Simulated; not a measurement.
Reaction (substitution at a C–B bond): `CBCC[SiH3]` + HBr → `[SiH3]CCBr` + `BC`

Isolated molecules relaxed with PBE0-D4/def2-TZVP; ΔE leaves out vibrations. CCSD(T)/CBS adds triple-zeta CCSD(T) − MP2 to the extrapolated MP2 energy (def2 sets, frozen cores). This one scheme is used for every species. Functionals use def2-TZVPP. B3LYP here is the variant with VWN-RPA as its local correlation; programs differ in this. HSE06 is defined as in plane-wave codes. For Br outer-core shells are correlated without core-valence functions, which leaves a few kJ/mol of doubt a bond. Scalar relativity is left out up to krypton. Each species was taken in one conformer, which may not be the lowest.

```tsv
level	ΔE (kJ/mol)	difference from CCSD(T)/CBS
PBE-D4	51.8	1.5
revPBE-D4	51.9	1.6
r2SCAN-D4	52.6	2.3
B97M-V	56.3	6.0
PBE0-D4	53.0	2.7
B3LYP-D4	47.8	-2.5
r2SCANh-D4	53.0	2.7
r2SCAN0-D4	53.5	3.2
HSE06-D4	52.6	2.3
BHLYP-D4	47.4	-2.9
CAM-B3LYP-D4	51.0	0.7
ωB97M-V	51.8	1.5
B2PLYP	45.9	-4.4
PBE-QIDH	51.5	1.2
PBE	49.1	-1.2
revPBE	44.6	-5.7
BLYP	41.2	-9.1
r2SCAN	51.4	1.1
PBE0	50.5	0.2
B3LYP	44.1	-6.2
r2SCANh	51.8	1.5
r2SCAN0	52.2	1.9
HSE06	50.4	0.1
BHLYP	45.4	-4.9
CAM-B3LYP	48.7	-1.6
LC-ωPBE	54.2	3.9
RPA@PBE/def2-TZVPP	45.4	-4.9
HF/def2-SVP	49.4	-0.9
MP2/def2-SVP	62.4	12.1
CCSD/def2-SVP	62.3	12.0
CCSD(T)/def2-SVP	62.7	12.4
HF/def2-TZVPP	38.4	-11.9
MP2/def2-TZVPP	49.9	-0.4
SCS-MP2/def2-TZVPP	45.2	-5.1
CCSD/def2-TZVPP	50.3	0.0
CCSD(T)/def2-TZVPP	50.7	0.4
HF/def2-QZVPP	38.9	-11.4
SCS-MP2/def2-QZVPP	45.4	-4.9
HF/CBS(def2)	38.9	-11.4
MP2/CBS(def2)	49.6	-0.7
CCSD(T)/CBS	50.3	0
```

Largest T1 diagnostic among the species: 0.010.

In def2-TZVPP, CCSD(T) changes the Hartree–Fock value by +12.2 kJ/mol (the triples alone add +0.4 kJ/mol) and MP2 changes it by +11.5 kJ/mol. From BLYP to BHLYP (50 % exact exchange), in def2-TZVPP and without D4, ΔE moves by +4.2 kJ/mol. At CCSD(T), def2-SVP lies +12.4 kJ/mol from the extrapolated value and def2-TZVPP +0.4 kJ/mol.

CCSD(T)/CBS has its own doubt, a few kJ/mol and more with outer-core shells, so smaller differences from it don't rank the levels.

Wall-clock times of runs on species here (2 to 16 atoms): revPBE-D4/def2-TZVPP single point (4 runs), 0.59 to 1.9 s each; LC-wPBE/def2-TZVPP single point (4 runs), 0.55 to 2.4 s each; r2SCAN-D4/def2-TZVPP single point (4 runs), 1.1 to 4.4 s each; B3LYP-D4/def2-TZVPP single point (4 runs), 0.55 to 4.4 s each; PBE0-D4/def2-TZVP relaxation (4 runs), 2.5 to 18 s each; PBE0-D4/def2-TZVP vibrational analysis (4 runs), 3.5 s to 2.5 min each. They ran on 2 to 4 threads of various AMD EPYC, Arm Neoverse and Intel Xeon processors (where recorded). Some hosts were shared, so the times are rough. The program was a development build.
